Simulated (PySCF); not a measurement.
Positional isomers: n-butane trifluoromethyl+silyl. Isolated molecules, 0 K electronic values unless said otherwise. One relaxed conformer stands for each flexible species; it need not be the lowest. Strings in code marks are SMILES.

The brightest of the four lowest singlets (TDA) from two functionals at the same geometries (B3LYP-D3(BJ)/def2-SVP), both in PySCF: PBE-D3(BJ)/def2-TZVP and B3LYP-D3(BJ)/def2-TZVP. B3LYP has the VWN-RPA correlation part, as in Gaussian. Excitations are Tamm–Dancoff values on a coarser integration grid. The basis has no diffuse functions, so Rydberg states are missing or too high.

```csv
species,PBE-D3(BJ)/def2-TZVP (eV),B3LYP-D3(BJ)/def2-TZVP (eV)
"`C[C@@H](CC[SiH3])C(F)(F)F` (C–C–C–C torsion -64°, C–C–C–Si torsion -177°)",7.39,7.94
`C[C@@H]([SiH3])[C@H](C)C(F)(F)F` (Si–C–C–C torsion 66°),7.70,8.55
`C[C@H]([C@@H](C)[SiH3])C(F)(F)F` (C–C–C–Si torsion 71°),7.78,8.55
`[C@]([SiH3])(C(F)(F)F)(C)CC` (C–C–C–Si torsion 56°),8.03,8.64
"`CC[C@H](C(F)(F)F)C[SiH3]` (C–C–C–C torsion 173°, C–C–C–Si torsion -63°)",7.57,8.26
"`CC[C@@H]([SiH3])CC(F)(F)F` (C–C–C–Si torsion -63°, Si–C–C–C torsion -64°)",7.62,8.17
`C([SiH3])CCCC(F)(F)F`,7.34,7.86
```

Over these rows, drawn at random from the members with no instability flagged (it was tested for open shells, ions and some series alone), PBE minus B3LYP-D3(BJ): mean -0.65 eV, from -0.84 eV to -0.52 eV.
